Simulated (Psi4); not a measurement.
C4H5, doublet, geometry from GFN2-xTB.

The Psi4 input:
```
memory 2 GB

molecule mol {
0 2
  C     0.036436    1.135232    0.300912
  C     0.063321   -1.140754    0.274404
  C     0.784348    0.013059   -0.325761
  C    -0.657227   -0.002615   -0.442038
  H    -0.059110    1.197184    1.381706
  H     0.070776    2.094855   -0.195781
  H    -0.030438   -1.230098    1.353436
  H     0.120179   -2.087472   -0.244492
  H    -1.462673   -0.004000   -1.139967
}

set basis cc-pvdz
set reference uhf
set freeze_core true

energy('mp2')
print_variables()
```

**Question.** What does this run give for the total energy, number of basis functions, nuclear repulsion energy, MP2 correlation energy, SCF-reference <S^2>?

**Answer.** 
| Quantity | Value |
|---|---|
| total energy | -154.747912 Ha |
| number of basis functions | 81 |
| nuclear repulsion energy | 108.5272 Eh |
| MP2 correlation energy | -0.5188 Eh |
| SCF-reference <S^2> | 0.760 |

These values belong to the state on which the SCF converged, which isn't shown to be the lowest.
